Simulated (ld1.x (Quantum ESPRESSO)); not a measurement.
## protactinium: ultrasoft pseudisation with PBEsol, scalar-relativistic reference atom.

The input file (ld1.x (Quantum ESPRESSO) 7.5):

```
&input
   title='Pa', zed=91., rel=1, dft='PBESOL', iswitch=3,
   config='[Rn] 5f2 6d1 7s0 7p0',
   nld=4, rlderiv=4.45, eminld=-5.0, emaxld=5.0, deld=0.02
 /
 &inputp
   pseudotype=3, tm=.true., lloc=-1, rcloc=2.80,
   nlcc=.false.,
   which_augfun='PSQ', rmatch_augfun_nc=.true.,
   file_pseudopw='Pa.UPF', file_wfcaegen='ae.wfc', file_wfcncgen='nc.wfc', file_beta='beta', file_chi='chi', file_wfcusgen='us.wfc'
 /
8
7S  1  0   0.00   0.00  2.20  2.75  0.0
7S  1  0   0.00   1.15  2.20  2.75  0.0
6P  2  1   6.00   0.00  3.05  3.30  0.0
7P  3  1   0.00   0.00  3.05  3.30  0.0
6D  3  2   1.00   0.00  3.05  4.10  0.0
6D  3  2   0.00   1.85  3.05  4.10  0.0
5F  4  3   2.00   0.00  1.65  2.15  0.0
5F  4  3   0.00   0.50  1.65  2.15  0.0
 &test
   configts(1)='5f2 6p6 6d1 7s0 7p0'
 /
```

Command:

```bash
ld1.x < Pa.in > Pa.out
```

Resulting log (shortened: banner, matrices, multipoles, cross overlaps and the repeated all-electron block are left out):

```
Program LD1 v.7.5
     --------------------------- All-electron run ----------------------------

     Pa
     scalar relativistic calculation

     atomic number is 91.00
     dft =PBESOL   lsd =0 sic =0 latt =0  beta=0.20 tr2=1.0E-14
     Exchange-correlation= PBESOL
                           (   1   4  10   8   0   0   0)
     mesh =1291 r(mesh) = 100.90107 a.u. xmin = -7.00 dx = 0.01250
     1 Ry =  13.60569312 eV, c = 137.03599908

     n l     nl                  e(Ry)          e(Ha)          e(eV)
     1 0     1S 1( 2.00)     -8307.6243     -4153.8121   -113030.9867
     2 0     2S 1( 2.00)     -1547.5848      -773.7924    -21055.9641
     2 1     2P 1( 6.00)     -1289.9690      -644.9845    -17550.9217
     3 0     3S 1( 2.00)      -389.9063      -194.9531     -5304.9450
     3 1     3P 1( 6.00)      -318.2326      -159.1163     -4329.7748
     4 0     4S 1( 2.00)       -99.2787       -49.6393     -1350.7554
     4 1     4P 1( 6.00)       -75.8673       -37.9336     -1032.2269
     3 2     3D 1(10.00)      -255.1832      -127.5916     -3471.9446
     5 0     5S 1( 2.00)       -22.5976       -11.2988      -307.4560
     5 1     5P 1( 6.00)       -15.4107        -7.7054      -209.6739
     4 2     4D 1(10.00)       -52.0116       -26.0058      -707.6543
     6 0     6S 1( 2.00)        -4.3071        -2.1535       -58.6010
     5 2     5D 1(10.00)        -7.7839        -3.8920      -105.9060
     4 3     4F 1(14.00)       -26.5881       -13.2940      -361.7492
     6 1     6P 1( 6.00)        -2.5888        -1.2944       -35.2231
     5 3     5F 1( 2.00)        -1.1099        -0.5550       -15.1012
     6 2     6D 1( 1.00)        -1.0272        -0.5136       -13.9756
     7 0     7S 1( 0.00)        -1.0686        -0.5343       -14.5391
     7 1     7P 1( 0.00)        -0.7229        -0.3615        -9.8358

     final scf error:  3.4E-15 reached in  30 iterations

     Etot =  -54397.075602 Ry,  -27198.537801 Ha, -740109.917429 eV

     Ekin =   63762.673560 Ry,   31881.336780 Ha,  867535.369158 eV
     Encl = -137454.605860 Ry,  -68727.302930 Ha,-1870165.185667 eV
     Eh   =   20206.297680 Ry,   10103.148840 Ha,  274920.685383 eV
     Exc  =    -911.440982 Ry,    -455.720491 Ha,  -12400.786303 eV

     normalization and overlap integrals

     s(1S/1S) =  1.000000  <r> =   0.0139  <r2> =    0.0003  r(max) =   0.0082
     s(2S/2S) =  1.000000  <r> =   0.0582  <r2> =    0.0040  r(max) =   0.0492
     s(2P/2P) =  1.000000  <r> =   0.0541  <r2> =    0.0036  r(max) =   0.0419
     s(3S/3S) =  1.000000  <r> =   0.1502  <r2> =    0.0259  r(max) =   0.1390
     s(3P/3P) =  1.000000  <r> =   0.1543  <r2> =    0.0276  r(max) =   0.1407
     s(4S/4S) =  1.000000  <r> =   0.3259  <r2> =    0.1198  r(max) =   0.3093
     s(4P/4P) =  1.000000  <r> =   0.3507  <r2> =    0.1396  r(max) =   0.3293
     s(3D/3D) =  1.000000  <r> =   0.1403  <r2> =    0.0230  r(max) =   0.1152
     s(5S/5S) =  1.000000  <r> =   0.6817  <r2> =    0.5193  r(max) =   0.6467
     s(5P/5P) =  1.000000  <r> =   0.7680  <r2> =    0.6618  r(max) =   0.7147
     s(4D/4D) =  1.000000  <r> =   0.3643  <r2> =    0.1527  r(max) =   0.3334
     s(6S/6S) =  1.000000  <r> =   1.5075  <r2> =    2.5365  r(max) =   1.3863
     s(5D/5D) =  1.000000  <r> =   0.9069  <r2> =    0.9343  r(max) =   0.8201
     s(4F/4F) =  1.000000  <r> =   0.3623  <r2> =    0.1539  r(max) =   0.2906
     s(6P/6P) =  1.000000  <r> =   1.8482  <r2> =    3.8325  r(max) =   1.6514
     s(5F/5F) =  1.000000  <r> =   1.5379  <r2> =    2.9224  r(max) =   1.1070
     s(6D/6D) =  1.000000  <r> =   2.7879  <r2> =    8.8790  r(max) =   2.3435
     s(7S/7S) =  1.000000  <r> =   3.5735  <r2> =   14.2200  r(max) =   3.2435
     s(7P/7P) =  1.000000  <r> =   4.5690  <r2> =   23.2322  r(max) =   4.1647

     ------------------------ End of All-electron run ------------------------

     --------------------- Generating US pseudopotential ---------------------

      Generating local potential from pseudized AE potential:
      Matching radius rcloc =   2.8000

      Local pseudo, rcloc= 2.827 Estimated cut-off energy=     2.94 Ry
      Wfc-us  7S rcutus= 2.757  Estimated cut-off energy=    15.60 Ry
      Wfc-us  7S rcutus= 2.757  Estimated cut-off energy=     7.95 Ry
      Wfc-us  6P rcutus= 3.284  Estimated cut-off energy=     8.22 Ry
      Wfc-us  7P rcutus= 3.284  Estimated cut-off energy=    15.44 Ry
      Wfc-us  6D rcutus= 4.113  Estimated cut-off energy=     7.11 Ry
      Wfc-us  6D rcutus= 4.113  Estimated cut-off energy=     9.37 Ry
      Wfc-us  5F rcutus= 2.147  Estimated cut-off energy=    34.50 Ry
      Wfc-us  5F rcutus= 2.147  Estimated cut-off energy=    58.12 Ry

      Problem with multipole  5  2:  5  2 l3=  4      0.0000115
      Problem with multipole  6  2:  6  2 l3=  4     -0.0000131

     Q pseudized with Bessel functions
     Expected ecutrho=     211.8489 due to l1=  3   l2=  3

     ------------------- End of pseudopotential generation -------------------

     Computing logarithmic derivative in   4.46117

       Warning: n=1, l=0 expected 0 nodes, found 1
       Setting wfc to zero for this iteration
       (This warning will only be printed once per wavefunction)

       Zero norm: self consistency problem; state:  4 (l=  0, j=0.0)
     Computing logarithmic derivative in   4.46117
     Computing the partial wave expansion
     R is outside the sphere for l=    0 j= 0.00
     R is outside the sphere for l=    0 j= 0.00
     R is outside the sphere for l=    1 j= 0.00
     R is outside the sphere for l=    1 j= 0.00
     R is outside the sphere for l=    2 j= 0.00
     R is outside the sphere for l=    2 j= 0.00
     R is outside the sphere for l=    3 j= 0.00
     R is outside the sphere for l=    3 j= 0.00

     ---------------------- Testing the pseudopotential ----------------------

     Pa
     scalar relativistic calculation

     atomic number is 91.00   valence charge is 11.00
     dft =PBESOL   lsd =0 sic =0 latt =0  beta=0.20 tr2=1.0E-14
     mesh =1291 r(mesh) = 100.90107 xmin = -7.00 dx = 0.01250

     n l     nl             e AE (Ry)        e PS (Ry)    De AE-PS (Ry)
     4 3     5F   1( 2.00)       -1.10992       -1.10992        0.00000
     2 1     6P   1( 6.00)       -2.58885       -2.58885       -0.00000
     3 2     6D   1( 1.00)       -1.02719       -1.02719        0.00000
     1 0     7S   1( 0.00)       -1.06861       -1.06861        0.00000
     3 1     7P   1( 0.00)       -0.72292       -0.72291       -0.00000

     eps = 9.7E-15  iter =  3

     Etot =  -54397.075602 Ry,  -27198.537801 Ha, -740109.917429 eV
     Etotps =   -56.600501 Ry,     -28.300251 Ha,    -770.089051 eV

     Ekin =      14.113467 Ry,       7.056734 Ha,     192.023505 eV
     Encl =    -110.137608 Ry,     -55.068804 Ha,   -1498.498496 eV
     Ehrt =      40.033546 Ry,      20.016773 Ha,     544.684138 eV
     Ecxc =      -7.275667 Ry,      -3.637834 Ha,     -98.990495 eV
     Epseu=       6.665761 Ry,       3.332880 Ha,      90.692298 eV

     ---------------------- End of pseudopotential test ----------------------
```

Note: ghost state, extra bound levels that the all-electron valence spectrum of the same l lacks: s at -82.4 eV (p not tested). A true bound ghost makes a file unfit for plane-wave use. Its overlap operator is not positive definite in a basis up to 400 Ry (lowest eigenvalue p -0.25), so the file is unfit for use: the generalised eigenproblem breaks down once the basis is large enough, and its test numbers describe a broken file.

Generation and configuration tests took about 2.1 s on one core of a shared server CPU.
